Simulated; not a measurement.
Reactions of FGeH, SMILES `[F][GeH]`.

Program: an electronic-structure code. Geometries: PBE0-D4/def2-TZVP. ΔE: electronic, gas phase. CBS: MP2 limit from def2 TZ/QZ plus the TZ coupled-cluster correction, frozen cores. This one scheme is used for every species. For Ge, Mg outer-core shells are correlated without core-valence functions, which leaves a few kJ/mol of doubt a bond. Scalar relativity is left out up to krypton. One conformer a species, not always the lowest.

(1) Order these by ΔE at CCSD(T)/CBS, lowest first. (Best estimate.)
A. `[F][GeH]` + `CCC#CCC` → `C[CH2][GeH]` + `CCC#CF`
B. `[F][GeH]` + `[MgH][N]([SiH3])[SiH3]` → `[F][Ge][N]([SiH3])[SiH3]` + `[MgH2]`
C. `[F][GeH]` + `CO[SiH2]OC` → `C[O][GeH]` + `CO[SiH2]F`
D. `[F][GeH]` + `CC(C)[SiH3]` → `C[CH](C)[GeH]` + `F[SiH3]`
E. `[F][GeH]` + `CN(C)[Si](O)(O)O` → `C[N](C)[Ge][F]` + `O[SiH](O)O`
F. `[F][GeH]` + `CCC(C)OC(C)(C)C` → `CC(C)(C)[O][Ge][F]` + `CCCC`

Largest T1 diagnostic: 0.016, for `C[O][GeH]`.

## Answers

(1) F (-47.6 kcal/mol), E (-12.6 kcal/mol), C (-7.4 kcal/mol), D (-5.0 kcal/mol), B (-2.6 kcal/mol), A (+59.1 kcal/mol).

Wall-clock times of runs on species here: PBE0-D4/def2-TZVP vibrational analysis (18 runs), 3.1 s to 3.6 min each. They ran on 2 to 8 threads of various AMD EPYC, Arm Neoverse and Intel Xeon processors (where recorded), plus one NVIDIA H100 GPU for 3 of the runs. Some shared hosts and GPUs; development build.
